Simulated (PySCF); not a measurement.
# Telling isomers of C8H11P apart by NMR

- PBE0-D3(BJ)/def2-SVP geometry
- shieldings: GIAO PBE0/pcSseg-1
- program: PySCF
- non-relativistic, fast rotation and ring inversion assumed for equivalent nuclei, gas phase, one computed conformer

Referencing at the same level of theory: ¹H (σ = 31.27 ppm) and ¹³C (σ = 184.41 ppm) against TMS. Splittings of carbon signals by F and P are missing where no couplings were computed. Where no couplings were computed, multiplicities follow the n + 1 count of equivalent neighbours, and m marks all less simple cases (inequivalent or close neighbours, rings, F or P nearby). Shifts are as computed. Against solution values, carbons near 30 ppm lie about +2 ppm off and those near 130 ppm about +5 ppm. Of 1313 compounds with measured shifts, 239 miss one by over three times the rms of a fit or turn the order of signals round; such compounds aren't used in these exercises.

(1) Tabulate the signals of `CC(C)c1ccccp1`, `C=Cc1c[pH]c(C)c1C`, `C=CP1C=CC(C)C=C1` and their relative energies.

(2) What is the quickest way to tell CC(C)c1ccccp1 from C=Cc1c[pH]c(C)c1C?

(3) What is the quickest way to tell C=Cc1c[pH]c(C)c1C from C=CP1C=CC(C)C=C1?

(4) What is the quickest way to tell CC(C)c1ccccp1 from C=CP1C=CC(C)C=C1?

## Answers

(1) 
| SMILES | carbon types | δC | δH | E rel. (kcal/mol) |
| --- | --- | --- | --- | --- |
| CC(C)c1ccccp1 | 1×C 5×CH 2×CH3 | 195.4, 164.8, 138.8, 136.8, 134.5, 45.1, 30.6 | 8.98 (m, 1H), 7.83 (m, 1H), 7.72 (m, 1H), 7.50 (m, 1H), 2.67 (m, 1H), 1.46 (d, 6H) | 0.0 |
| C=Cc1c[pH]c(C)c1C | 3×C 2×CH 1×CH2 2×CH3 | 159.0, 149.6, 144.8, 140.9, 127.8, 123.5, 15.2, 15.2 | 6.72 (m, 1H), 6.71 (m, 1H), 5.92 (m, 1H), 5.47 (m, 1H), 5.45 (m, 1H), 2.15 (m, 3H), 2.07 (s, 3H) | 26.7 |
| C=CP1C=CC(C)C=C1 | 6×CH 1×CH2 1×CH3 | 149.0, 143.9, 140.9, 132.4, 36.2, 23.8 | 6.51 (m, 1H), 6.29 (m, 2H), 6.27 (m, 1H), 6.05 (m, 1H), 5.99 (m, 2H), 2.82 (m, 1H), 1.02 (d, 3H) | 36.1 |

Energies are electronic energies at PBE0/pcSseg-1 on these geometries, without zero-point or thermal terms, each for the one conformer computed, which needn't be the lowest.

(2) Count the carbon signals: 7 against 8. The first has an sp3 CH on an aromatic ring at 45.1 ppm, the second a terminal =CH2 carbon at 123.5 ppm. Their most deshielded carbons lie at 195.4 and 159.0 ppm. In the proton spectra the most deshielded non-exchanging signals are 8.98 (m, 1H) and 6.72 (m, 1H).

(3) Count the carbon signals: 8 against 6. The first has a unsaturated ring carbon (C) at 159.0 ppm, the second an allylic sp3 CH at 36.2 ppm. Their most deshielded carbons lie at 159.0 and 149.0 ppm.

(4) Count the carbon signals: 7 against 6. The first has a substituted aromatic carbon (C) at 195.4 ppm, the second a terminal =CH2 carbon at 140.9 ppm. Their most deshielded carbons lie at 195.4 and 149.0 ppm. In the proton spectra the most deshielded non-exchanging signals are 8.98 (m, 1H) and 6.51 (m, 1H).

Cost: 3 timed runs behind this (PBE0/pcSseg-1 NMR shielding; inputs of 20 atoms) took 39 to 72 s of wall time each, on one thread of Arm Neoverse V1 (where recorded). Some hosts were shared with other jobs, which can slow a run.
